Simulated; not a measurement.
A set of 12 reactions (hydrolysis), with CCSD(T)/CBS values in kJ/mol:

```tsv
reaction	ΔE
`C#CB(O)F` + H₂O → `OB(O)F` + `C#C`	-80.2
`OCCN[SiH3]` + H₂O → `OCN[SiH3]` + CH₃OH	44.0
`[CH3][Sc]([CH3])[CH3]` + H₂O → `[CH3][Sc]([CH3])[OH]` + CH₄	-205.6
`C[B-]1(F)OC(C(F)(F)F)=CC(C(F)(F)F)=[O+]1` + H₂O → `C[B-]1(O)OC(C(F)(F)F)=CC(C(F)(F)F)=[O+]1` + H–F	45.1
`COCS` + H₂O → `COCO` + H₂S	13.1
`CCC(C)(C)C` + H₂O → `CCC(C)(C)O` + CH₄	23.6
`[BH2][GeH2][O]C` + H₂O → `[BH2][GeH2][OH]` + CH₃OH	6.7
`N#COBO` + H₂O → `OBO` + `N#CO`	-7.9
`C=[CH][Ga]([F])[F]` + H₂O → `[OH][Ga]([F])[F]` + `C=C`	-32.6
`C#C[SiH2]C[SiH3]` + H₂O → `C#C[SiH2]O` + `C[SiH3]`	-82.6
`[CH3][InH][Br]` + H₂O → `[OH][InH][Br]` + CH₄	-44.8
`C=CSC#CO` + H₂O → `OC#CO` + `C=CS`	89.9
```

Calculated with an electronic-structure code (gas phase, PBE0-D4/def2-TZVP geometries, no zero-point term in ΔE). CCSD(T)/CBS adds triple-zeta CCSD(T) − MP2 to the extrapolated MP2 energy (def2 sets, frozen cores). Small cases extrapolate CCSD(T) itself. DFT in def2-TZVPP. B3LYP here is the variant with VWN-RPA as its local correlation; programs differ in this. Elements past krypton have def2 core potentials. For Br, Ga, Ge, In, Sc outer-core shells are correlated without core-valence functions, which leaves a few kJ/mol of doubt a bond. Scalar relativity is left out up to krypton. Each species was taken in one conformer, which may not be the lowest.

Task: Give the mean, mean absolute and largest difference (level minus CCSD(T)/CBS, kJ/mol) for: ωB97X-V, ωB97M-V, r2SCAN, PBE0, B3LYP, HF/def2-TZVPP, MP2/def2-TZVPP, SCS-MP2/def2-TZVPP, CCSD/def2-TZVPP, HF/def2-QZVPP, MP2/def2-QZVPP, SCS-MP2/def2-QZVPP, MP2/CBS(def2), CCSD/CBS(def2). (Best estimate.)

Result: Computed: 
```tsv
level	mean	mean absolute	largest
ωB97X-V	-6.3	7.0	-14.0
ωB97M-V	-4.5	5.0	-10.9
r2SCAN	-5.3	6.3	-14.4
PBE0	-3.8	5.3	-11.4
B3LYP	-9.0	10.4	-18.7
HF/def2-TZVPP	-14.1	16.4	-26.1
MP2/def2-TZVPP	-1.0	4.0	-11.9
SCS-MP2/def2-TZVPP	-4.5	4.5	-13.6
CCSD/def2-TZVPP	-4.8	5.7	-9.6
HF/def2-QZVPP	-13.8	16.2	-26.4
MP2/def2-QZVPP	1.2	3.9	10.7
SCS-MP2/def2-QZVPP	-2.5	3.0	-9.1
MP2/CBS(def2)	2.6	4.1	12.8
CCSD/CBS(def2)	-1.3	1.9	-4.5
```

The largest T1 diagnostic in the set is 0.015, for `C[B-]1(F)OC(C(F)(F)F)=CC(C(F)(F)F)=[O+]1` (customary mark 0.02).

CCSD(T)/CBS is a level of theory with its own doubt, and the functionals carry their triple-zeta basis error, so these figures describe this set and don't rank the functionals.

Wall times of runs on species here (2 to 21 atoms): PBE0-D4/def2-TZVPP single point (34 runs), 0.15 to 7 s each on 2 to 11 threads, plus one NVIDIA H100 GPU for 4 of the runs; wB97M-V/def2-TZVPP single point (34 runs), 0.55 to 17 s each on 2 to 11 threads, plus one NVIDIA H100 GPU for 4 of the runs; MP2/def2-QZVPP single point (21 runs), 4.3 to 37 s each on 2 to 11 threads, plus one NVIDIA H100 GPU for 4 of the runs; PBE0-D4/def2-TZVP vibrational analysis (24 runs), 0.8 s to 3.7 min each on 2 to 4 threads. They ran on various AMD EPYC, Arm Neoverse and Intel Xeon processors (where recorded). Some hosts and some GPUs were shared, and the program was a development build.
